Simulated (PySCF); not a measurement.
Correlation energy of At⁺ (astatine, charge +1)

[Xe] 4f14 5d10 6s2 6p4, high-spin 3P determinant. All numbers are calculated (PySCF 2.14, the spin-free X2C one-electron Hamiltonian (Gaussian nucleus), in x2c-TZVPPall with one added diffuse shell each of s, p, d, f type (12s8p7d4f, 99 functions)). Frozen: [Xe] 4f14 5d10; 6 electrons correlated.

```tsv
level	correlation energy (mhartree)
CCSD	-89.48
(T)	-2.18
CCSD(T)	-91.66
```

Diagnostics: T1 = 0.0060, D1 = 0.0162, largest double amplitude 0.028.

Task: Is a single reference adequate?

Result: Yes, within this model without spin-orbit coupling: T1 lies below 0.03 and no double amplitude reaches 0.07.

Spin-orbit coupling is strong in this species, so the high-spin LS determinant is a model state.
